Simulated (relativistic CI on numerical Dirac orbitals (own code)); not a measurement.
## Mc CVII: sensitivity of the levels to the model

Base calculation: Dirac-Coulomb-Breit CI, KLI orbitals optimised for each configuration, model QED, unscaled Slater integrals.

CI space (outside the closed core 1s2): 2s2 2p5, 2s 2p6, 2s2 2p4 3s, 2s2 2p4 3p, 2s2 2p4 3d, 2p6 3s, 2s 2p5 3s, 2p6 3p, 2s2 2p4 4s, 2p6 3d, 2s2 2p4 4p, 2s2 2p3 3s2, 2s 2p5 3p, 2s2 2p4 4d, 2s2 2p4 4f, 2s2 2p3 3s 3p. Levels of other configurations are missing.

Variants: (1) valence Slater integrals scaled by 0.9; (2) QED terms removed. Shifts of the energy above 2s2 2p5 2P°_3/2, in eV, for the lowest level and the first level of each name with at least 55 % of one term (blank where a level changes its place among those of its configuration and J or its character, or is not in the variant):

| Level | Base | Δ(1) | Δ(2) |
| --- | --- | --- | --- |
| 2s2 2p5 2P°_3/2 | 0.0 | 0.0 | 0.0 |
| 2s2 2p5 2P°_1/2 | 12863.2 | +0.7 | +14.8 |
| 2s 2p6 2S_1/2 | 13740.1 | +0.5 | +86.3 |
| 2s2 2p4 3s 4P_5/2 | 19202.0 | +2.0 | -4.7 |
| 2s2 2p4 3s 2P_3/2 | 19225.0 | -0.2 | -4.7 |
| 2s2 2p4 3s 2S_1/2 | 19335.4 | -7.6 | -4.6 |
| 2s2 2p4 3p 2P°_1/2 | 19583.1 | -4.6 | +15.8 |
| 2s2 2p4 3p 4D°_7/2 | 23150.7 | +1.8 | +17.4 |
| 2s2 2p4 3d 2D_3/2 | 23533.1 | -7.7 | +25.0 |
| 2s2 2p4 3d 4F_9/2 | 24065.0 | +2.7 | +23.9 |
| 2s2 2p4 3d 2P_1/2 | 24093.8 | +0.8 | +23.9 |
| 2s2 2p4 4s 4P_5/2 | 29792.8 | +1.4 | +13.0 |
| 2s2 2p4 4s 2P_3/2 | 29800.3 | +0.7 | +12.9 |
| 2s2 2p4 4s 2S_1/2 | 29921.8 | -7.8 | +13.0 |
| 2s2 2p4 4p 2P°_1/2 | 30019.0 | -6.9 | +21.5 |
| 2s2 2p4 4p 4D°_7/2 | 31398.3 | +1.3 | +21.9 |
| 2s2 2p4 4d 2D_3/2 | 31620.4 | -7.7 | +25.0 |
| 2s2 2p4 4d 4F_9/2 | 31779.6 | +1.6 | +24.5 |
| 2s2 2p4 4d 2P_1/2 | 31790.2 | +1.0 | +24.5 |
| 2s2 2p4 4f 4D°_1/2 | 31829.3 | +1.0 | +25.4 |
| 2s2 2p4 4f 4G°_11/2 | 31953.3 | +1.1 | +25.1 |
| 2s2 2p4 4f 2D°_3/2 | 31959.2 | +1.0 | +25.1 |

At this charge energies of transitions that change n are usually good to better than 1 %, and those within a shell (Δn = 0) to a few per cent.

Ionisation energy from the two ground configurations alone: base 41785.1 eV; QED terms removed 41812 eV.

LS names give the leading component of a level, which can be under half, so a name can repeat, a term be missing and a line seem to break the LS rules.

Timing: 3 timed runs behind this needed 0.35 to 0.85 s of wall time each, on one thread (processor not recorded).
